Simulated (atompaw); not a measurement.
Gd (Z = 64) PAW (atompaw): all-electron and pseudo phase curves

```json
{
 "Element": "gadolinium (Gd)",
 "Generator": "atompaw 4.2.0.5",
 "Type": "PAW",
 "Functional": "PBEsol",
 "Relativity": "scalar-relativistic",
 "Frozen core": "[Kr] 4d10 4f7",
 "Valence charge": "11",
 "Reference configuration": "5s2 5p6 5d1 6s2 6p0",
 "Partial waves": "5s (bound): rc 1.50 bohr; 6s (bound): rc 2.10 bohr; 5p (bound): rc 2.10 bohr; 6p (bound, empty): rc 3.00 bohr; 5d (bound): rc 3.00 bohr; 5d channel at 0.75 Ry: rc 3.00 bohr",
 "Local potential": "bessel scheme, radius 3.00 bohr",
 "Core correction": "smooth core density matched at 2.70 bohr",
 "Augmentation charge": "besselshape compensation charge, radius 2.60 bohr; PAW radius 3.00 bohr; waves and projectors: custom rrkj gramschmidtortho"
}
```

The phase is arctan(r·u′/u) with u = r·R(r), unwrapped; energies in Ry, scanned from -6 to 5 Ry. A pole is an energy at which the radial function vanishes at the test radius. The pseudo phase is shifted by a multiple of π to meet the all-electron one at the reference energy, and phase errors are pseudo minus all-electron; the curves can meet again beyond the range given. Levels narrower than the energy grid can be missing from the lists of poles.

```json
{"channel": "s", "radius (bohr)": "3.00", "reference energy (Ry)": "-0.30", "poles, all-electron": "-3.62, 2.12", "poles, pseudo": "-3.62, 2.13", "unbroken range about the reference energy with phases within 0.05 rad": "below 5.0", "phase error 1 Ry above the reference energy (rad)": "+0.000"}
{"channel": "p", "radius (bohr)": "3.00", "reference energy (Ry)": "-0.10", "poles, all-electron": "-1.89, 3.38", "poles, pseudo": "-1.89, 3.18", "unbroken range about the reference energy with phases within 0.05 rad": "below 4.8", "phase error 1 Ry above the reference energy (rad)": "-0.022"}
{"channel": "d", "radius (bohr)": "3.00", "reference energy (Ry)": "-0.19", "poles, all-electron": "0.47", "poles, pseudo": "0.47", "unbroken range about the reference energy with phases within 0.05 rad": "the whole range", "phase error 1 Ry above the reference energy (rad)": "+0.000"}
```

Phases in the d channel:

| E (Ry) | all-electron | pseudo |
| --- | --- | --- |
| -6.00 | 1.433 | 1.433 |
| -5.76 | 1.430 | 1.430 |
| -5.52 | 1.427 | 1.426 |
| -5.28 | 1.423 | 1.423 |
| -5.04 | 1.419 | 1.419 |
| -4.80 | 1.415 | 1.415 |
| -4.56 | 1.411 | 1.411 |
| -4.32 | 1.407 | 1.406 |
| -4.08 | 1.401 | 1.401 |
| -3.84 | 1.396 | 1.396 |
| -3.60 | 1.389 | 1.389 |
| -3.36 | 1.382 | 1.382 |
| -3.12 | 1.375 | 1.374 |
| -2.88 | 1.365 | 1.365 |
| -2.64 | 1.355 | 1.355 |
| -2.40 | 1.342 | 1.342 |
| -2.16 | 1.327 | 1.327 |
| -1.92 | 1.309 | 1.309 |
| -1.68 | 1.285 | 1.285 |
| -1.44 | 1.253 | 1.253 |
| -1.20 | 1.207 | 1.207 |
| -0.96 | 1.132 | 1.132 |
| -0.72 | 0.990 | 0.990 |
| -0.48 | 0.618 | 0.618 |
| -0.24 | -0.464 | -0.464 |
| 0.00 | -1.218 | -1.218 |
| 0.24 | -1.461 | -1.461 |
| 0.48 | -1.576 | -1.576 |
| 0.72 | -1.649 | -1.649 |
| 0.96 | -1.708 | -1.708 |
| 1.20 | -1.762 | -1.762 |
| 1.44 | -1.822 | -1.822 |
| 1.68 | -1.897 | -1.897 |
| 1.92 | -2.003 | -2.003 |
| 2.16 | -2.177 | -2.178 |
| 2.40 | -2.509 | -2.510 |
| 2.64 | -3.132 | -3.134 |
| 2.88 | -3.789 | -3.790 |
| 3.12 | -4.152 | -4.152 |
| 3.36 | -4.337 | -4.337 |
| 3.60 | -4.444 | -4.443 |
| 3.84 | -4.513 | -4.512 |
| 4.08 | -4.562 | -4.561 |
| 4.32 | -4.599 | -4.598 |
| 4.56 | -4.628 | -4.627 |
| 4.80 | -4.652 | -4.650 |

Time and hardware: the atompaw run behind this took 14 s on one thread (processor not recorded).
